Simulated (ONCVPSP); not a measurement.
**Cutoff test, Ra, ONCV**

Ra, optimised norm-conserving Vanderbilt (ONCV), made with ONCVPSP 4.0.1 (PW91, scalar-relativistic). Core [Xe] 4f14 5d10, reference 6s2 6p6 7s2. Waves: 6s+7s: rc 2.45 bohr, ncon 4, nbas 8, qcut 3.7 1/bohr, 2 projectors; 6p: rc 2.35 bohr, ncon 4, nbas 7, qcut 2.9 1/bohr, 3 projectors, debl 2 Ha; d scattering state at 0.11 Ha: rc 1.95 bohr, ncon 4, nbas 8, qcut 5.4 1/bohr, 2 projectors, debl 2.6 Ha. Local part: polynomial inside 1.60 bohr (lpopt 5, dvloc0 6 Ha). Core correction: none.

Question: For each optimised wave give the share of its norm inside rc, the residual kinetic energy above qcut (Ha) and the cutoffs (Ha) for errors of 10, 1, 0.1 and 0.01 mHa per electron.

Answer:

```csv
wave,norm inside rc,residual KE,10 mHa,1 mHa,0.1 mHa,0.01 mHa
6s,0.915,5.3e-04,4.4,6.5,24.3,30.9
7s,0.052,2.8e-04,1.9,5.8,10.2,28.7
6p,0.683,5.8e-03,2.8,20.4,26.4,35.0
p projector 2,0.114,1.4e-02,5.2,14.6,29.4,34.4
p projector 3,0.136,1.9e-01,8.8,17.6,31.6,47.3
d projector 1,0.168,1.9e-03,9.3,24.1,60.6,81.3
d projector 2,0.127,3.9e-02,20.3,73.6,85.2,121.6
```

The occupied waves need 20 Ha and 26 Ha for 1 and 0.1 mHa. The cutoffs count occupied waves only; projector 2 of the d channel, the hardest unoccupied one, needs 74 Ha at the loose tolerance. Note: ghosts flagged at negative energy: d at -29.6 eV; GHOST(+) flagged for s at 77.7 eV. A true bound ghost makes a file unfit for plane-wave use.

Cost: the ONCVPSP run behind this needed 6.6 s of wall time on one thread (processor not recorded).
